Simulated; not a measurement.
CH9GePSi, SMILES `[CH3][GeH]([SiH3])[PH2]`. The species carries charge 0 and has multiplicity 1. All single points use the PBE0-D4/def2-TZVP geometry. It is one conformer, not always the lowest.

```xyz
13

C    -1.392   -0.431   -1.371
Ge    0.086   -0.681   -0.107
Si    1.534    1.207   -0.043
P    -0.837   -1.110    1.990
H    -2.046   -1.303   -1.355
H    -1.974    0.451   -1.100
H    -1.005   -0.298   -2.382
H     0.879   -1.949   -0.494
H     0.758    2.403    0.388
H     2.138    1.493   -1.374
H     2.628    0.974    0.938
H     0.402   -1.006    2.679
H    -1.172    0.250    2.231
```

**Question.** What is the dipole moment at r2SCAN/def2-TZVPP? (Best estimate.)

**Answer.** Computed: 0.90 D, with components (-0.11, 0.49, -0.75) D in this frame, pointing from negative to positive charge.

**Question.** And with PBE, B3LYP, ωB97M-V? (Best estimate.)

**Answer.** Computed: PBE 0.85 D, B3LYP 0.85 D, ωB97M-V 0.85 D.

**Question.** Give the Mulliken charges with r2SCAN, B3LYP, ωB97M-V in def2-TZVPP. (Estimate.)

**Answer.** Computed: 
| atom | r2SCAN | B3LYP | ωB97M-V |
| --- | --- | --- | --- |
| C1 | -0.28 | -0.38 | -0.44 |
| Ge2 | 0.21 | 0.22 | 0.09 |
| Si3 | 0.13 | 0.12 | 0.06 |
| P4 | -0.19 | -0.19 | -0.22 |
| H5 | 0.09 | 0.12 | 0.14 |
| H6 | 0.08 | 0.11 | 0.13 |
| H7 | 0.09 | 0.11 | 0.13 |
| H8 | -0.02 | -0.02 | 0.02 |
| H9 | -0.06 | -0.06 | -0.02 |
| H10 | -0.06 | -0.06 | -0.02 |
| H11 | -0.06 | -0.05 | -0.01 |
| H12 | 0.03 | 0.04 | 0.07 |
| H13 | 0.03 | 0.03 | 0.07 |

B3LYP here is the variant with VWN-RPA as its local correlation; programs differ in this.

Wall-clock times of runs on this molecule (13 atoms): PBE0-D4/def2-TZVPP single point, 4.7 s; wB97M-V/def2-TZVPP single point, 16 s; PBE0-D4/def2-TZVP relaxation, 48 s. They ran on 4 threads of Arm Neoverse V2. The hosts were shared, and the program was a development build.
